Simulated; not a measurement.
`C=N[CH2][GeH3]` + `BO` → `B[O][GeH3]` + `C=NC`  (ligand exchange at a Ge–C bond)

Computed with an electronic-structure code on PBE0-D4/def2-TZVP structures; ΔE is electronic, products minus reactants. CCSD(T)/CBS is the MP2 limit (def2-TZVPP, def2-QZVPP) plus CCSD(T) − MP2 in def2-TZVPP, frozen cores. This one scheme is used for every species. Functionals use def2-TZVPP. For Ge outer-core shells are correlated without core-valence functions, which leaves a few kJ/mol of doubt a bond. Scalar relativity is left out up to krypton. Each species was taken in one conformer, which may not be the lowest.

CCSD(T)/CBS gives -37.4 kJ/mol.

(1) Another level gave -34.0 kJ/mol. Which?
A. SCS-MP2/def2-TZVPP
B. ωB97M-V/def2-TZVPP
C. PBE/def2-TZVPP
D. HF/def2-TZVPP

Largest T1 diagnostic among the species: 0.014.

## Answers

(1) C. PBE -34.0, ωB97M-V -40.2, SCS-MP2/def2-TZVPP -45.4, HF/def2-TZVPP -61.0 kJ/mol.

The D4 term adds +3.5 kJ/mol with B3LYP and +2.0 kJ/mol with PBE0; it sums over pairs of atoms, weighted by their polarisabilities, and B3LYP, whose exchange is more repulsive, gets the larger term. In def2-TZVPP, CCSD(T) changes the Hartree–Fock value by +20.4 kJ/mol (the triples alone add +2.0 kJ/mol) and MP2 changes it by +22.3 kJ/mol.

B3LYP here is the variant with VWN-RPA as its local correlation; programs differ in this.

CCSD(T)/CBS has its own doubt, a few kJ/mol and more with outer-core shells, so smaller differences from it don't rank the levels.

Wall-clock times of runs on species here (5 to 11 atoms): PBE0-D4/def2-TZVPP single point (4 runs), 0.65 to 3.1 s each on 2 to 4 threads; wB97M-V/def2-TZVPP single point (4 runs), 2.7 to 11 s each on 2 to 4 threads; CCSD(T)/def2-QZVPP single point, 37 s on 2 threads; PBE0-D4/def2-TZVP vibrational analysis (3 runs), 13 to 89 s each on 2 threads. The processor was Arm Neoverse V1 (where recorded). Some hosts were shared, so the times are rough. The program was a development build.
